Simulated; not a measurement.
Molecular dynamics of CH$_{7}$BClNO

input.yaml

```yaml
crystal:
  periodic: [false, false, false]
  atoms:
    - { symbol: B, position_ang: [-0.042764, -0.448569, 0.027656] }
    - { symbol: C, position_ang: [-0.131549, -0.047815, 1.846699] }
    - { symbol: H, position_ang: [-1.087405, -0.192751, 2.346202] }
    - { symbol: H, position_ang: [0.674596, -0.280147, 2.538957] }
    - { symbol: H, position_ang: [-0.042631, 1.007821, 1.628839] }
    - { symbol: Cl, position_ang: [1.484897, 0.275372, -0.657828] }
    - { symbol: "N", position_ang: [-1.28209, -0.100675, -0.643811] }
    - { symbol: H, position_ang: [-2.11932, -0.034765, -0.104127] }
    - { symbol: H, position_ang: [-1.23682, 0.640193, -1.309692] }
    - { symbol: O, position_ang: [0.129032, -1.966589, 0.242479] }
    - { symbol: H, position_ang: [-0.635486, -2.41423, -0.107587] }
    - { symbol: H, position_ang: [-0.035462, -1.304246, 1.233913] }
basis:
  gaussian: { orbitals: "6-31G*" }
hamiltonian:
  xc: hf
md:
  timestep: 0.5
  n_steps: 200
  ensemble: nve
  temperature: 100.0
  initial_velocities: maxwell_boltzmann
  seed: 7022
```

Command:

```bash
$ dft run input.yaml --threads 1 --pin off --max-ram 2048MiB --backend cpu --events-out ev --progress --plain --runs-dir out
```

It starts at the highest image of a converged band. Of that band: Neighbouring images differ by up to 2.7 eV, so the band resolves the path poorly. A vibrational analysis at the climbing image gives one clearly imaginary mode, 2006i cm⁻¹: a first-order saddle point.

Output, in part (one step line in 3, the closing report, with atoms numbered from 0):

```
md step     0: t =     0.00 fs  T =   100.0 K  F+E_penalty+E_count = -17834.69151302 eV  E_kin = 0.129260 eV  conserved = -17834.56225302 eV  (33 SCF iters)
md step     3: t =     1.50 fs  T =    71.6 K  F+E_penalty+E_count = -17834.65388133 eV  E_kin = 0.092599 eV  conserved = -17834.56128216 eV  (27 SCF iters)
md step     6: t =     3.00 fs  T =    60.6 K  F+E_penalty+E_count = -17834.63973210 eV  E_kin = 0.078340 eV  conserved = -17834.56139255 eV  (27 SCF iters)
md step     9: t =     4.50 fs  T =    64.2 K  F+E_penalty+E_count = -17834.64487377 eV  E_kin = 0.082953 eV  conserved = -17834.56192038 eV  (26 SCF iters)
md step    12: t =     6.00 fs  T =    42.3 K  F+E_penalty+E_count = -17834.61566975 eV  E_kin = 0.054631 eV  conserved = -17834.56103849 eV  (27 SCF iters)
md step    15: t =     7.50 fs  T =    61.4 K  F+E_penalty+E_count = -17834.64064614 eV  E_kin = 0.079328 eV  conserved = -17834.56131773 eV  (27 SCF iters)
md step    18: t =     9.00 fs  T =   100.1 K  F+E_penalty+E_count = -17834.69127729 eV  E_kin = 0.129405 eV  conserved = -17834.56187264 eV  (34 SCF iters)
md step    21: t =    10.50 fs  T =   127.4 K  F+E_penalty+E_count = -17834.72517897 eV  E_kin = 0.164655 eV  conserved = -17834.56052412 eV  (34 SCF iters)
md step    24: t =    12.00 fs  T =   252.0 K  F+E_penalty+E_count = -17834.88666087 eV  E_kin = 0.325750 eV  conserved = -17834.56091063 eV  (34 SCF iters)
md step    27: t =    13.50 fs  T =   444.9 K  F+E_penalty+E_count = -17835.13890698 eV  E_kin = 0.575024 eV  conserved = -17834.56388323 eV  (33 SCF iters)
md step    30: t =    15.00 fs  T =   479.0 K  F+E_penalty+E_count = -17835.18292212 eV  E_kin = 0.619109 eV  conserved = -17834.56381334 eV  (33 SCF iters)
md step    33: t =    16.50 fs  T =   576.4 K  F+E_penalty+E_count = -17835.30386039 eV  E_kin = 0.745091 eV  conserved = -17834.55876972 eV  (34 SCF iters)
md step    36: t =    18.00 fs  T =   997.8 K  F+E_penalty+E_count = -17835.85751649 eV  E_kin = 1.289799 eV  conserved = -17834.56771786 eV  (32 SCF iters)
md step    39: t =    19.50 fs  T =  1110.0 K  F+E_penalty+E_count = -17835.99650362 eV  E_kin = 1.434761 eV  conserved = -17834.56174212 eV  (31 SCF iters)
md step    42: t =    21.00 fs  T =  1280.1 K  F+E_penalty+E_count = -17836.21497686 eV  E_kin = 1.654694 eV  conserved = -17834.56028257 eV  (32 SCF iters)
md step    45: t =    22.50 fs  T =  1679.1 K  F+E_penalty+E_count = -17836.73457948 eV  E_kin = 2.170344 eV  conserved = -17834.56423596 eV  (31 SCF iters)
md step    48: t =    24.00 fs  T =  1942.3 K  F+E_penalty+E_count = -17837.07691126 eV  E_kin = 2.510678 eV  conserved = -17834.56623337 eV  (32 SCF iters)
md step    51: t =    25.50 fs  T =  2062.6 K  F+E_penalty+E_count = -17837.22493923 eV  E_kin = 2.666113 eV  conserved = -17834.55882590 eV  (32 SCF iters)
md step    54: t =    27.00 fs  T =  2457.5 K  F+E_penalty+E_count = -17837.74412791 eV  E_kin = 3.176525 eV  conserved = -17834.56760270 eV  (31 SCF iters)
md step    57: t =    28.50 fs  T =  2549.8 K  F+E_penalty+E_count = -17837.85929101 eV  E_kin = 3.295890 eV  conserved = -17834.56340117 eV  (32 SCF iters)
md step    60: t =    30.00 fs  T =  2526.8 K  F+E_penalty+E_count = -17837.82810841 eV  E_kin = 3.266133 eV  conserved = -17834.56197492 eV  (32 SCF iters)
md step    63: t =    31.50 fs  T =  2574.2 K  F+E_penalty+E_count = -17837.88974383 eV  E_kin = 3.327457 eV  conserved = -17834.56228663 eV  (33 SCF iters)
md step    66: t =    33.00 fs  T =  2638.3 K  F+E_penalty+E_count = -17837.97574151 eV  E_kin = 3.410287 eV  conserved = -17834.56545451 eV  (33 SCF iters)
md step    69: t =    34.50 fs  T =  2485.1 K  F+E_penalty+E_count = -17837.77495746 eV  E_kin = 3.212271 eV  conserved = -17834.56268675 eV  (32 SCF iters)
md step    72: t =    36.00 fs  T =  2407.3 K  F+E_penalty+E_count = -17837.67312539 eV  E_kin = 3.111703 eV  conserved = -17834.56142265 eV  (33 SCF iters)
md step    75: t =    37.50 fs  T =  2482.1 K  F+E_penalty+E_count = -17837.77388911 eV  E_kin = 3.208323 eV  conserved = -17834.56556620 eV  (33 SCF iters)
md step    78: t =    39.00 fs  T =  2334.9 K  F+E_penalty+E_count = -17837.58060368 eV  E_kin = 3.018059 eV  conserved = -17834.56254420 eV  (33 SCF iters)
md step    81: t =    40.50 fs  T =  2179.7 K  F+E_penalty+E_count = -17837.37814867 eV  E_kin = 2.817539 eV  conserved = -17834.56060968 eV  (34 SCF iters)
md step    84: t =    42.00 fs  T =  2218.5 K  F+E_penalty+E_count = -17837.42891258 eV  E_kin = 2.867651 eV  conserved = -17834.56126128 eV  (36 SCF iters)
md step    87: t =    43.50 fs  T =  2368.2 K  F+E_penalty+E_count = -17837.62613531 eV  E_kin = 3.061169 eV  conserved = -17834.56496643 eV  (33 SCF iters)
md step    90: t =    45.00 fs  T =  2355.9 K  F+E_penalty+E_count = -17837.60656145 eV  E_kin = 3.045181 eV  conserved = -17834.56138086 eV  (32 SCF iters)
md step    93: t =    46.50 fs  T =  2492.8 K  F+E_penalty+E_count = -17837.78357051 eV  E_kin = 3.222246 eV  conserved = -17834.56132404 eV  (32 SCF iters)
md step    96: t =    48.00 fs  T =  2772.7 K  F+E_penalty+E_count = -17838.14953255 eV  E_kin = 3.583941 eV  conserved = -17834.56559144 eV  (32 SCF iters)
md step    99: t =    49.50 fs  T =  2821.6 K  F+E_penalty+E_count = -17838.20985273 eV  E_kin = 3.647193 eV  conserved = -17834.56265934 eV  (33 SCF iters)
md step   102: t =    51.00 fs  T =  2839.7 K  F+E_penalty+E_count = -17838.23267606 eV  E_kin = 3.670647 eV  conserved = -17834.56202943 eV  (32 SCF iters)
md step   105: t =    52.50 fs  T =  2914.0 K  F+E_penalty+E_count = -17838.32979482 eV  E_kin = 3.766580 eV  conserved = -17834.56321501 eV  (32 SCF iters)
md step   108: t =    54.00 fs  T =  2930.0 K  F+E_penalty+E_count = -17838.35256126 eV  E_kin = 3.787299 eV  conserved = -17834.56526243 eV  (33 SCF iters)
md step   111: t =    55.50 fs  T =  2759.6 K  F+E_penalty+E_count = -17838.12900924 eV  E_kin = 3.567038 eV  conserved = -17834.56197145 eV  (33 SCF iters)
md step   114: t =    57.00 fs  T =  2694.8 K  F+E_penalty+E_count = -17838.04599983 eV  E_kin = 3.483258 eV  conserved = -17834.56274187 eV  (33 SCF iters)
md step   117: t =    58.50 fs  T =  2700.7 K  F+E_penalty+E_count = -17838.05505675 eV  E_kin = 3.490902 eV  conserved = -17834.56415474 eV  (34 SCF iters)
md step   120: t =    60.00 fs  T =  2604.5 K  F+E_penalty+E_count = -17837.92916117 eV  E_kin = 3.366544 eV  conserved = -17834.56261732 eV  (34 SCF iters)
md step   123: t =    61.50 fs  T =  2519.8 K  F+E_penalty+E_count = -17837.81917495 eV  E_kin = 3.257034 eV  conserved = -17834.56214084 eV  (34 SCF iters)
md step   126: t =    63.00 fs  T =  2515.7 K  F+E_penalty+E_count = -17837.81357642 eV  E_kin = 3.251805 eV  conserved = -17834.56177140 eV  (34 SCF iters)
md step   129: t =    64.50 fs  T =  2583.3 K  F+E_penalty+E_count = -17837.90431507 eV  E_kin = 3.339164 eV  conserved = -17834.56515125 eV  (36 SCF iters)
md step   132: t =    66.00 fs  T =  2504.5 K  F+E_penalty+E_count = -17837.79905193 eV  E_kin = 3.237300 eV  conserved = -17834.56175154 eV  (33 SCF iters)
md step   135: t =    67.50 fs  T =  2523.7 K  F+E_penalty+E_count = -17837.82512327 eV  E_kin = 3.262138 eV  conserved = -17834.56298487 eV  (32 SCF iters)
md step   138: t =    69.00 fs  T =  2584.9 K  F+E_penalty+E_count = -17837.90553747 eV  E_kin = 3.341296 eV  conserved = -17834.56424162 eV  (33 SCF iters)
md step   141: t =    70.50 fs  T =  2520.1 K  F+E_penalty+E_count = -17837.82050080 eV  E_kin = 3.257514 eV  conserved = -17834.56298694 eV  (33 SCF iters)
md step   144: t =    72.00 fs  T =  2445.2 K  F+E_penalty+E_count = -17837.72197672 eV  E_kin = 3.160613 eV  conserved = -17834.56136415 eV  (33 SCF iters)
md step   147: t =    73.50 fs  T =  2500.2 K  F+E_penalty+E_count = -17837.79392859 eV  E_kin = 3.231700 eV  conserved = -17834.56222855 eV  (33 SCF iters)
md step   150: t =    75.00 fs  T =  2602.8 K  F+E_penalty+E_count = -17837.92878274 eV  E_kin = 3.364334 eV  conserved = -17834.56444909 eV  (32 SCF iters)
md step   153: t =    76.50 fs  T =  2603.5 K  F+E_penalty+E_count = -17837.92694437 eV  E_kin = 3.365231 eV  conserved = -17834.56171345 eV  (33 SCF iters)
md step   156: t =    78.00 fs  T =  2693.9 K  F+E_penalty+E_count = -17838.04561056 eV  E_kin = 3.482167 eV  conserved = -17834.56344366 eV  (33 SCF iters)
md step   159: t =    79.50 fs  T =  2790.4 K  F+E_penalty+E_count = -17838.17008589 eV  E_kin = 3.606920 eV  conserved = -17834.56316590 eV  (33 SCF iters)
md step   162: t =    81.00 fs  T =  2848.7 K  F+E_penalty+E_count = -17838.24553690 eV  E_kin = 3.682169 eV  conserved = -17834.56336768 eV  (33 SCF iters)
md step   165: t =    82.50 fs  T =  2859.4 K  F+E_penalty+E_count = -17838.25933909 eV  E_kin = 3.696029 eV  conserved = -17834.56331039 eV  (33 SCF iters)
md step   168: t =    84.00 fs  T =  2828.6 K  F+E_penalty+E_count = -17838.21891398 eV  E_kin = 3.656188 eV  conserved = -17834.56272601 eV  (33 SCF iters)
md step   171: t =    85.50 fs  T =  2788.6 K  F+E_penalty+E_count = -17838.16896953 eV  E_kin = 3.604595 eV  conserved = -17834.56437467 eV  (32 SCF iters)
md step   174: t =    87.00 fs  T =  2652.9 K  F+E_penalty+E_count = -17837.99188097 eV  E_kin = 3.429130 eV  conserved = -17834.56275102 eV  (33 SCF iters)
md step   177: t =    88.50 fs  T =  2514.8 K  F+E_penalty+E_count = -17837.81433367 eV  E_kin = 3.250616 eV  conserved = -17834.56371817 eV  (33 SCF iters)
md step   180: t =    90.00 fs  T =  2367.1 K  F+E_penalty+E_count = -17837.62154918 eV  E_kin = 3.059772 eV  conserved = -17834.56177762 eV  (33 SCF iters)
md step   183: t =    91.50 fs  T =  2299.5 K  F+E_penalty+E_count = -17837.53550158 eV  E_kin = 2.972310 eV  conserved = -17834.56319181 eV  (35 SCF iters)
md step   186: t =    93.00 fs  T =  2243.7 K  F+E_penalty+E_count = -17837.46154635 eV  E_kin = 2.900199 eV  conserved = -17834.56134750 eV  (34 SCF iters)
md step   189: t =    94.50 fs  T =  2327.9 K  F+E_penalty+E_count = -17837.57020169 eV  E_kin = 3.009093 eV  conserved = -17834.56110868 eV  (34 SCF iters)
md step   192: t =    96.00 fs  T =  2561.2 K  F+E_penalty+E_count = -17837.87443034 eV  E_kin = 3.310621 eV  conserved = -17834.56380962 eV  (32 SCF iters)
md step   195: t =    97.50 fs  T =  2726.2 K  F+E_penalty+E_count = -17838.08714395 eV  E_kin = 3.523840 eV  conserved = -17834.56330401 eV  (33 SCF iters)
md step   198: t =    99.00 fs  T =  2822.3 K  F+E_penalty+E_count = -17838.21161794 eV  E_kin = 3.648113 eV  conserved = -17834.56350446 eV  (33 SCF iters)
md step   200: t =   100.00 fs  T =  2861.2 K  F+E_penalty+E_count = -17838.26128081 eV  E_kin = 3.698352 eV  conserved = -17834.56292834 eV  (34 SCF iters)
Total energy: -17838.26128081 eV, -655.5440108619 hartree
Atom 0 at     0.084809    -0.956845    -1.274889 Å, force    -0.571478    -0.571696     1.846044 eV/Å
Atom 1 at    -0.489555     1.403925     5.289539 Å, force    -0.729467     0.813749     1.909382 eV/Å
Atom 2 at    -1.418616     1.245006     4.854893 Å, force    -1.806116    -0.460372    -0.722127 eV/Å
Atom 3 at     0.013941     2.061244     4.694497 Å, force     1.767064     1.390730    -2.050724 eV/Å
Atom 4 at     0.014912     0.492933     5.409060 Å, force     0.787468    -1.014831     0.455296 eV/Å
Atom 5 at     1.485797     0.063331    -0.843890 Å, force     0.087517     0.116190    -0.334987 eV/Å
Atom 6 at    -1.216773    -0.441861    -1.026857 Å, force     0.825105     0.874982    -0.214399 eV/Å
Atom 7 at    -2.028477    -0.731928    -1.506343 Å, force    -0.449709    -0.381095    -0.125377 eV/Å
Atom 8 at    -1.301453     0.488423    -0.658041 Å, force    -0.004219    -0.301062    -0.337635 eV/Å
Atom 9 at     0.335364    -2.278390    -1.427414 Å, force    -0.195431    -0.021872    -0.851168 eV/Å
Atom 10 at    -0.447290    -2.822973    -1.447453 Å, force     0.308333     0.284466     0.017457 eV/Å
Atom 11 at    -0.631974     1.988724     6.195785 Å, force    -0.019065    -0.729190     0.408237 eV/Å
Dipole moment:    -0.846495    -0.083291    -0.212335 e Å
```

The run went to its last step. The conserved energy stayed within 0.46 meV per atom of its start (net change -0.056 meV per atom), so the integration is sound. The kinetic energy rose, since the run started high on the potential surface and went downhill. It ends in pieces (BClH3NO + CH4), so much of that is their flight and rotation, not heat. A run of 0.1 ps of so small a system gives no equilibrium averages. The orbitals stay closed-shell, which can raise the energy where a bond breaks towards radicals; this wasn't checked here.

Between its relaxed ends the band would form B1–O10, C2–H12 and break B1–C2, O10–H12. These pairs go: B1–O10 1.54 → 1.35 Å, C2–H12 1.40 → 1.09 Å, B1–C2 1.86 → 7.00 Å, O10–H12 1.20 → 8.79 Å. In the last frame they stand as after the step (other bonds may differ from the relaxed reactants and products). It ends as BClH3NO + CH4. Pairs count as bonded within 1.25 times the sum of covalent radii (0.12 Å more for H–H).

Last frame:

```xyz
12
Properties=species:S:1:pos:R:3
B 0.085 -0.957 -1.275
C -0.490 1.404 5.290
H -1.419 1.245 4.855
H 0.014 2.061 4.694
H 0.015 0.493 5.409
Cl 1.486 0.063 -0.844
N -1.217 -0.442 -1.027
H -2.029 -0.732 -1.506
H -1.302 0.488 -0.658
O 0.335 -2.278 -1.427
H -0.447 -2.823 -1.448
H -0.632 1.989 6.196
```

Time of the run: 7.4 min on 1 thread of Arm Neoverse V1 (shared host), peak memory 0.18 GiB.
